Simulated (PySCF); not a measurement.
Cm⁶³⁺: ionisation energy

Cm⁶³⁺ [Ar] 3d10 4s2 4p3 [4p1/2^2 4p3/2^1, M_J = 3/2] → Cm⁶⁴⁺ [Ar] 3d10 4s2 4p2 [4p1/2^2, M_J = 0], as a difference of total energies. All numbers are calculated (PySCF 2.14, the two-component X2C-1e Hamiltonian, in an uncontracted even-tempered set (15 s from 12 bohr⁻², ratio 2.8; 14 p from 15 bohr⁻², ratio 2.8; 8 d from 27 bohr⁻², ratio 2.8; 4 f from 63 bohr⁻², ratio 3)). Correlated levels: [Ne] frozen; the 76 highest virtual spinors dropped. "Screened" scales the spin-orbit matrix elements by Boettger's factors to mimic the two-electron term; Breit and QED terms are absent.

```csv
method,ionisation energy (eV)
GHF (spin-free),4424.2
GMP2 (spin-free),4425.1
GHF (screened spin-orbit),4309.0
GMP2 (screened spin-orbit),4310.0
```

Breit and QED terms and the two-electron picture change are absent.

The spin-free rows relax to the high-spin LS determinant and lack the spin-orbit shift.

The labels give the starting determinants; with spin-orbit coupling the two ends relaxed to ⟨J²⟩ = 3.75, ⟨L²⟩ = 2.77, ⟨S²⟩ = 1.61 and ⟨J²⟩ = 0.00, ⟨L²⟩ = 1.46, ⟨S²⟩ = 1.46.

For comparison: 4317 ± 19 eV (theoretical estimate listed by NIST; NIST Atomic Spectra Database, ionization energies).
